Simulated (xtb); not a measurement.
C4H8O2, charge +2, triplet, at a GFN2-xTB geometry of the parent state (a state made from the parent by changing its charge; the spin is typed, not shown lowest).

xtb was given this input:
```
$ xtb mol.xyz --gfn 1 --chrg 2 --uhf 2 --json

# file mol.xyz
14

C      1.24838121     0.56633122     0.05490556
C      0.95109126    -0.88057717     0.44967831
O     -0.15829135    -1.41723176    -0.19263771
C     -1.10562953    -0.50305209    -0.63774859
C     -1.09384294     0.81729805     0.13316473
O      0.15829135     1.41723176     0.19263771
H      2.07764636     0.99644659     0.62759449
H      1.55719393     0.55712742    -1.01008607
H      1.79779810    -1.55014425     0.26147632
H      0.76493273    -0.88889739     1.54280820
H     -0.89358449    -0.26296187    -1.69937506
H     -2.08246681    -0.99858341    -0.60791300
H     -1.79297765     1.55228106    -0.28115781
H     -1.42854218     0.59473184     1.16665293
```

What total energy does GFN1-xTB in xtb give?

-20.8382 Eh

Give the partial charges in atom order at the level GFN1-xTB.

C1 0.20, C2 0.20, O3 -0.24, C4 0.20, C5 0.20, O6 -0.24, H7 0.21, H8 0.21, H9 0.21, H10 0.21, H11 0.21, H12 0.21, H13 0.21, H14 0.21
